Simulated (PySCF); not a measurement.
How good is the calculation?

Molfile (atoms numbered from 1):
```
C7H9N
     RDKit          3D

 17 17  0  0  0  0  0  0  0  0999 V2000
    2.7530   -0.1228    0.4553 N   0  0  0  0  0  0  0  0  0  0  0  0
    1.8364    0.9048   -0.0118 C   0  0  0  0  0  0  0  0  0  0  0  0
    0.3891    0.4788   -0.1032 C   0  0  0  0  0  0  0  0  0  0  0  0
   -0.1127   -0.1145   -1.2676 C   0  0  0  0  0  0  0  0  0  0  0  0
   -1.4260   -0.5766   -1.3286 C   0  0  0  0  0  0  0  0  0  0  0  0
   -2.2629   -0.4505   -0.2203 C   0  0  0  0  0  0  0  0  0  0  0  0
   -1.7786    0.1421    0.9453 C   0  0  0  0  0  0  0  0  0  0  0  0
   -0.4643    0.6020    0.9995 C   0  0  0  0  0  0  0  0  0  0  0  0
    2.6937   -0.9356   -0.1566 H   0  0  0  0  0  0  0  0  0  0  0  0
    2.4547   -0.4539    1.3719 H   0  0  0  0  0  0  0  0  0  0  0  0
    2.1792    1.2499   -1.0011 H   0  0  0  0  0  0  0  0  0  0  0  0
    1.9196    1.7738    0.6614 H   0  0  0  0  0  0  0  0  0  0  0  0
    0.5371   -0.2096   -2.1432 H   0  0  0  0  0  0  0  0  0  0  0  0
   -1.8010   -1.0326   -2.2483 H   0  0  0  0  0  0  0  0  0  0  0  0
   -3.2940   -0.8087   -0.2671 H   0  0  0  0  0  0  0  0  0  0  0  0
   -2.4308    0.2519    1.8153 H   0  0  0  0  0  0  0  0  0  0  0  0
   -0.0918    1.0730    1.9146 H   0  0  0  0  0  0  0  0  0  0  0  0
  1  2  1  0
  2  3  1  0
  3  4  2  0
  4  5  1  0
  5  6  2  0
  6  7  1  0
  7  8  2  0
  8  3  1  0
  1  9  1  0
  1 10  1  0
  2 11  1  0
  2 12  1  0
  4 13  1  0
  5 14  1  0
  6 15  1  0
  7 16  1  0
  8 17  1  0
M  END
```

- shielding tensors at PBE0/pcSseg-1 (GIAO)
- geometry: PBE0-D3(BJ)/def2-SVP
- run in PySCF
- gas phase, non-relativistic, rapidly exchanging positions averaged, a single conformation

Reference values: estimated from measurements, as parent shift plus tabulated substituent increment (solution, not stated per compound (mostly CDCl3 or CCl4); Pretsch, Buehlmann, Badertscher, Structure Determination of Organic Compounds, 4th ed. (2009)).
| atoms | quantity | reference | computed | computed, scaled |
| --- | --- | --- | --- | --- |
| C5/C7 | δ ¹³C | 128.3 | 134.8 | 129.7 |
| C4/C8 | δ ¹³C | 127.1 | 133.1 | 128.0 |
| C6 | δ ¹³C | 126.5 | 132.3 | 127.3 |

Computed shifts are σ(ref) − σ with the named reference compound (TMS for H and C) calculated as an isolated molecule at the same level. The measured values may be among those fitted. Expected solution values come from regression of measured δ (H and C: mostly CDCl3, vs TMS) on computed σ: ¹³C: δ = 177.62 − 0.967σ (rms 1.9 ppm, 903 shifts, 2.3 ppm with the 23 outliers that the fit left out). Occasional misses reach two or three times the rms, and more in compound classes unlike the fitted ones.

Q: How far are the unscaled ¹³C shifts from the references?

A: Mean signed difference +6.10 ppm, mean absolute 6.10 ppm over 3 comparisons; the largest is +6.5 ppm at C5/C7 (aromatic CH).

Cost: the PBE0/pcSseg-1 NMR shielding run behind this (17 atoms in its input) needed 18 s on one thread (processor not recorded).
